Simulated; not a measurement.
Reaction (formal exchange of groups at the Si–Sb bond): `[SiH3][SbH][SiH3]` + `C1N[SiH2]S1` → `[SiH3][SiH]1NCS1` + `[SiH3][SbH2]`

Gas-phase electronic energies from the program, PBE0-D4/def2-TZVP geometries. CBS: MP2 limit from def2 TZ/QZ plus the TZ coupled-cluster correction, frozen cores. Functionals use def2-TZVPP. def2 core potentials past Kr. For Sb outer-core shells are correlated without core-valence functions, which leaves a few kJ/mol of doubt a bond.

CCSD(T)/CBS gives +44.9 kJ/mol.

**Question.** Another level gave +44.0 kJ/mol. Which?
A. r2SCAN/def2-TZVPP
B. PBE/def2-TZVPP
C. HF/def2-TZVPP
D. MP2/def2-TZVPP

**Answer.** C. HF/def2-TZVPP 44.0, r2SCAN 37.9, PBE 32.6, MP2/def2-TZVPP 50.6 kJ/mol.

Largest T1 diagnostic among the species: 0.014.

From PBE to PBE0 (25 % exact exchange), in def2-TZVPP and without D4, ΔE moves by +4.7 kJ/mol.

CCSD(T)/CBS has its own doubt, a few kJ/mol and more with outer-core shells, so smaller differences from it don't rank the levels.

Wall-clock times of runs on species here: PBE0-D4/def2-TZVP vibrational analysis (3 runs), 92 s to 2.2 min each. They ran on 2 to 4 threads of Arm Neoverse V1 or Arm Neoverse V2 (where recorded). Some shared hosts; development build.
